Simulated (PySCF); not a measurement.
## Identify the compound

Molecular formula: C4H9NO2Si2. Simulated spectra:

¹H NMR (400 MHz, computed): δ 6.55 (m, 1H), 5.71 (m, 1H), 5.59 (m, 1H), 5.40 (d, 1H), 4.99 (d, 1H), 4.87 (s, 3H), 4.74 (d, 1H).

¹³C{¹H} NMR (computed): δ 146.3, 127.1, 124.6, 100.8.

PySCF 2.14 calculation with geometry from GFN2-xTB and shielding tensors at PBE0/pcSseg-1 (GIAO); no relativistic terms, one conformer, equivalent nuclei averaged, no solvent.

Chemical shifts δ = σref − σ; ¹H (σref 31.72), ¹³C (σref 186.93) vs TMS, all at this level.

Which of these isomers gave the spectra?
A. O[Si@H](O[SiH3])n1cccc1
B. [SiH3]OCc1cnoc1[SiH3]
C. C=C[C@@H](O[SiH3])O[SiH2]C#N

Answers

C. 

1. The formula gives 3 degrees of unsaturation (no ring in the answer).
2. 4 carbon signals for 4 carbons: no two carbons are equivalent.
3. Carbon types of the structure: 1 × C, 2 × CH, 1 × CH2, leaving 5 H on heteroatoms.
4. δC 146.3: alkene CH; as expected for a trigonal carbon in a double bond.
5. δC 127.1: nitrile carbon; typical of a nitrile.
6. δC 124.6: terminal =CH2 carbon; an sp2 carbon of a C=C bond.
7. δC 100.8: sp3 carbon bearing two oxygens; 2 electronegative neighbours deshield it.
8. δH 6.55: hydrogen on an alkene CH; attached to an sp2 carbon and in the plane of the double bond.

The others: [SiH3]OCc1cnoc1[SiH3] would give 4 signals for carbon-bound and other non-exchanging H, not 7; O[Si@H](O[SiH3])n1cccc1 would give 2 carbon signals, not 4.

Shifts are as computed. Against solution values, carbons near 30 ppm lie about +3 ppm off and those near 130 ppm about +5 ppm. Of 1211 compounds with measured shifts, 218 miss one by over three times the rms of a fit or turn the order of signals round; such compounds aren't used in these exercises. No couplings were computed; multiplicities are counted from neighbouring protons, with m where these are inequivalent, close in shift, in a saturated or five-membered ring or joined by F or P, and br s for small geminal =CH2 splittings.

Time and hardware: 3 timed runs behind this (PBE0/pcSseg-1 NMR shielding; inputs of 18 atoms) took 30 to 75 s of wall time each, on one thread of various Arm Neoverse and Intel Xeon processors. The hosts were shared, so the times are rough.
